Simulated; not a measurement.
# Which method gave which barrier?

Saddle point of CH7ClOSi, closed shell (SiH₃Cl ([SiH3][Cl]) + CH₄O ([CH3][OH]) → CH₅ClOSi ([CH3][O][SiH2][Cl]) + H₂; bonds formed: Si1–O7, H2–H6; bonds broken: Si1–H2, H6–O7), PBE0-D4/def2-TZVP structure:

```
atom    x (Å)    y (Å)    z (Å)
 Si1  -0.5153  -0.4835  -1.0509
  H2   1.1079  -0.3038  -1.5816
  H3  -0.2847  -1.9191  -0.7594
  H4  -1.8089  -0.1442  -0.3867
 Cl5  -1.1084  -0.1283  -3.0139
  H6   1.1965   0.1893  -0.6016
  O7   0.3971   0.5664   0.1292
  C8   0.2830   0.5548   1.5494
  H9   0.6865   1.4869   1.9430
 H10  -0.7759   0.4770   1.8020
 H11   0.8221  -0.2956   1.9705
```

Basis: def2-TZVPP, with def2-QZVPP for the basis limit; cores frozen in the correlated methods. B3LYP uses VWN-RPA correlation. Extrapolation: Hartree–Fock as exp(−7.88 √X), correlation as X^−2.97. Four methods, as single points on the PBE0-D4 structures, gave these electronic barriers from the start structure: 143.0, 153.7, 172.3, 219.5 kJ/mol.

The methods were, in alphabetical order, B3LYP-D4, BHLYP-D4, BLYP-D4, HF. Which gave which? (Judge from chemistry; the calculation decides.)

By the calculation: BLYP-D4 143.0; B3LYP-D4 153.7; BHLYP-D4 172.3; HF 219.5 kJ/mol. For comparison, CCSD(T) at an estimated basis limit (MP2 extrapolated from triple and quadruple zeta, plus CCSD(T) − MP2 in triple zeta) gives 158.9 kJ/mol.

T1 diagnostic: at most 0.012.

Labels in which every atom is bracketed show which atoms are joined, not bond orders.

For scale, one of the runs: CCSD(T)/def2-TZVPP, 244 basis functions, launched by `dft run in.yaml --threads 4 --pin off --events-out ev --progress --plain --max-ram 9574MiB`. Hardware: 4 CPU threads of an Arm Neoverse V1, shared host. Wall time 110 s; peak host memory 4.7 GiB.
